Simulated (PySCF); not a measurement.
CH₆BClO₂Si, SMILES OB(O)C[SiH2]Cl. Heavy atoms are numbered as in [SiH2:1]([Cl:2])[CH2:3][B:4]([OH:5])[OH:6]. Hydrogens are named by the atom that carries them.

The structure is a stationary point at PBE0-D3(BJ)/def2-SVP. This is a generated structure with no PubChem entry under its InChIKey; it may be hypothetical. The values are those of a single conformer.

Calculation: HF/def2-TZVP (PySCF).

ESP charges are fitted to the potential on shells at 1.4 to 2.0 van der Waals radii. Atomic charges (e), one atom of each kind:

```
atom        Mulliken    IAO  ESP fit  meta-Löwdin
----------  --------  -----  -------  -----------
Si1 (SiH2)      0.53   1.02     0.45         0.87
Cl2            -0.33    ___    -0.21        -0.35
C3 (CH2)       -0.51  -0.76    -0.70        -0.60
B4              0.49    ___     0.76         0.59
O5 (OH)        -0.52  -0.61    -0.67        -0.57
H on Si1       -0.06    ___    -0.09        -0.15
H on C3         0.12   0.14     0.18         0.11
H on O5         0.34    ___     0.41         0.36
```

**Question.** Fill in the missing entries. (The exact figures need the calculation; the answer reports its results.)

**Answer.** 
- Cl2, IAO: -0.37
- B4, IAO: 0.66
- H on Si1, IAO: -0.19
- H on O5, IAO: 0.38

Computed Mayer and Wiberg (Löwdin basis) orders of the bonds:
```tsv
bond	Mayer	Wiberg
Si1–Cl2	1.05	1.75
Si1–C3	0.98	1.12
C3–B4	1.00	1.22
B4–O5	1.24	1.96
B4–O6	1.22	1.94
```
